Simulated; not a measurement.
Consider the ligand exchange at the Si–N bond: `CN([SiH2]O)[SiH2]F` + `C[SiH2]N` → `C[SiH2]N[SiH2]O` + `CN[SiH2]F`.

Computed with an electronic-structure code on PBE0-D4/def2-TZVP structures; ΔE is electronic, products minus reactants. CCSD(T)/CBS is the MP2 limit (def2-TZVPP, def2-QZVPP) plus CCSD(T) − MP2 in def2-TZVPP, frozen cores. One conformer a species, not always the lowest.

`CN([SiH2]O)[SiH2]F`:

```xyz
14

C     1.506    0.365    0.346
N     0.105    0.275   -0.080
Si   -0.316   -1.076   -1.071
O    -0.105   -2.530   -0.331
Si   -1.011    1.392    0.567
F    -1.411    1.040    2.081
H     2.175    0.087   -0.474
H     1.721   -0.292    1.194
H     1.754    1.389    0.639
H     0.609   -1.140   -2.224
H    -1.729   -0.867   -1.473
H    -0.659   -2.730    0.425
H    -0.381    2.732    0.625
H    -2.258    1.355   -0.225
```

`C[SiH2]N`:

Cartesian coordinates in Å:
```
C 1.047 0.920 0.117
Si 0.017 -0.634 0.277
N -1.527 -0.608 -0.481
H 2.005 0.800 0.632
H 0.535 1.780 0.556
H 1.255 1.149 -0.932
H -0.215 -0.896 1.724
H 0.776 -1.765 -0.325
H -2.285 -0.076 -0.087
H -1.610 -0.671 -1.482
```

`C[SiH2]N[SiH2]O`:

Z-matrix (Å, degrees):
```
C
Si 1 1.865
H 1 1.093 2 110.6
H 1 1.092 2 110.9 3 120.3
H 1 1.093 2 111.0 3 -119.5
N 2 1.733 1 112.2 3 179.9
H 2 1.492 1 108.4 3 56.8
H 2 1.487 1 111.0 3 -62.3
Si 6 1.718 2 127.4 1 124.0
H 6 1.010 2 117.0 1 -58.4
O 9 1.646 6 114.5 2 70.0
H 9 1.488 6 105.7 2 -167.7
H 9 1.479 6 110.8 2 -46.1
H 11 0.958 9 117.5 6 57.2
```

`CN[SiH2]F`:

Z-matrix (Å, degrees):
```
C
N 1 1.449
H 1 1.096 2 112.9
H 1 1.094 2 111.2 3 122.0
H 1 1.092 2 109.4 3 -119.7
Si 2 1.693 1 125.5 3 98.3
H 2 1.007 1 113.9 3 -65.7
F 6 1.606 2 114.8 1 -76.1
H 6 1.481 2 108.5 1 41.1
H 6 1.480 2 108.0 1 165.7
```

| species | CCSD(T)/CBS(def2) energy (Eh) |
| --- | --- |
| `CN([SiH2]O)[SiH2]F` | -850.85931 |
| `C[SiH2]N` | -386.08232 |
| `C[SiH2]N[SiH2]O` | -751.62138 |
| `CN[SiH2]F` | -485.32263 |

Problem. Work out ΔE.

Solution. ΔE = (-751.62138) + (-485.32263) − (-850.85931) − (-386.08232) = -0.00238 Eh = -6.2 kJ/mol.

Largest T1 diagnostic among the species: 0.012.

In def2-TZVPP, CCSD(T) changes the Hartree–Fock value by +8.6 kJ/mol (the triples alone add +1.5 kJ/mol) and MP2 changes it by +9.6 kJ/mol. The D4 term adds +4.0 kJ/mol with B3LYP and +2.2 kJ/mol with PBE0; it sums over pairs of atoms, weighted by their polarisabilities, and B3LYP, whose exchange is more repulsive, gets the larger term.

B3LYP here is the variant with VWN-RPA as its local correlation; programs differ in this.

Wall-clock times of runs on species here (10 to 14 atoms): PBE0-D4/def2-TZVPP single point (4 runs), 2.5 to 7 s each on 2 threads, plus one NVIDIA H100 GPU for 2 of the runs; MP2/def2-QZVPP single point (4 runs), 7 to 23 s each on 2 threads, plus one NVIDIA H100 GPU for 2 of the runs; CCSD(T)/def2-TZVPP single point (4 runs), 7 to 62 s each on 2 threads, plus one NVIDIA H100 GPU for 3 of the runs; PBE0-D4/def2-TZVP relaxation (4 runs), 20 to 44 s each on 2 threads, plus one NVIDIA H100 GPU for 2 of the runs; PBE0-D4/def2-TZVP vibrational analysis (3 runs), 96 s to 3.2 min each on 2 threads, plus one NVIDIA H100 GPU for one of the runs. The processor was AMD EPYC 7R13 (where recorded). Some hosts and some GPUs were shared, so the times are rough. The program was a development build.
